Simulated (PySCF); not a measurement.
Species: (H2Ga-mu-CCH)2, C₄H₆Ga₂.
Bonds: Ga1–C4, Ga1–C9, C4–C5, C4–Ga6, Ga6–C9, C9–C10. Hydrogens: H2, H3 on Ga1; H11 on C5; H7, H8 on Ga6; H12 on C10.

A linear-response calculation (PySCF, def2-SVPD basis, gas phase, vertical, core orbitals frozen in the response) gave these numbers; the functional is withheld.

Orbital energies (eV): HOMO-3 -10.73, HOMO-2 -10.32, HOMO-1 -10.26, HOMO -9.73, LUMO -0.03, LUMO+1 0.31, LUMO+2 1.39.

| state | E (eV) | f | main configurations (H = HOMO, L = LUMO) |
| --- | --- | --- | --- |
| S1 | 4.87 | 0.0000 | H→L (58%), H-3→L+1 (30%) |
| S2 | 4.90 | 0.0000 | H→L+1 (53%), H-3→L (35%) |
| S3 | 5.84 | 0.0000 | H-1→L (59%), H→L+2 (19%), H-5→L+1 (8%) |
| S4 | 6.02 | 0.101 | H-1→L+1 (48%), H-3→L+2 (17%), H-5→L (16%) |
| S5 | 6.32 | 0.070 | H-2→L (95%) |
| S6 | 6.46 | 0.0001 | H-2→L+1 (79%) |

Triplets, Tamm–Dancoff:

```csv
state,E (eV),λ (nm),"main configurations (H = HOMO, L = LUMO)"
T1,4.46,277.7,"H→L (55%), H-3→L+1 (32%)"
T2,4.53,273.8,"H→L+1 (49%), H-3→L (36%)"
T3,4.55,272.7,"H-1→L (57%), H-5→L+1 (26%)"
T4,4.59,270.0,"H-1→L+1 (57%), H-5→L (28%)"
```

Vertical ionisation energy by ΔSCF with the same functional: 9.93 eV. Mean static polarisability: 104.7 au.

Problem. Which of these was used?
A. PBE
B. wB97X-D
C. PBE0
D. HF

Solution. B. wB97X-D is range-separated, 22% exact exchange at short range and 100% at long range (ω = 0.2 bohr⁻¹). In this run −ε(HOMO) = 9.73 eV differs from the ΔSCF value by -0.20 eV, and S1 differs from the orbital gap of 9.69 eV by -4.82 eV. The ratio −ε(HOMO)/IP is 0.98. Small neutral molecules mostly give 0.89 to 0.99 with wB97X-D, 0.5 to 0.7 with PBE, 0.7 to 0.83 with PBE0; Hartree–Fock can't fall below 1, since the ion's relaxation only lowers the ΔSCF value. The other options: PBE, a GGA without exact exchange; HF, time-dependent Hartree–Fock, 100% exact exchange; PBE0, a global hybrid with 25% exact exchange.

Method used: PySCF, TDDFT wB97X-D/def2-SVPD, vertical, gas phase, core orbitals frozen in the response. Geometry: PBE0-D3(BJ)/def2-SVP, one conformer, isolated molecule. The wB97X-D/def2-SVPD calculation is non-relativistic and has no spin–orbit coupling, an omission that weighs most on gallium.

On one thread, Arm Neoverse V1 (aarch64), shared host, this took 4.4 min wall (with the writing of density and orbital grids) and 1.2 GiB of memory at its peak.
